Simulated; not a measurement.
Q: Charge is removed step by step from the 5d down level of the astatine ion At+, starting from [Xe] 4f14 5d(up 5, down 5) 6s2 6p4. Code: a radial shooting solver on a logarithmic mesh with Libxc functionals. Model: scalar-relativistic Kohn-Sham, PBEsol, spin-polarised, spherical densities, point nucleus; open shells are filled with parallel spins first (spin-orbit coupling, left out, can overturn this in heavy ions). At the starting occupation the eigenvalue is -48.376 eV. Estimate the energy to remove one whole electron from this level, the eigenvalue at the end, and how far E(n) bends from a straight line.

A: Delta-SCF 55.598 eV; final eigenvalue -63.079 eV; the deviation from the straight line is -1.838 eV at 0.5 electron removed, the largest on the grid computed. Slater's transition state (half an electron removed) gives 55.575 eV. Integrating minus the eigenvalue over the occupation (Janak's theorem) gives 55.626 eV. In this scalar-relativistic scheme the density is built from large components alone, so the theorem holds only approximately. The mean slope of the eigenvalue, de/dn, is 14.7 eV per electron.

Time and hardware: 9 timed runs behind this needed 0.44 s of wall time each, on one thread (processor not recorded).
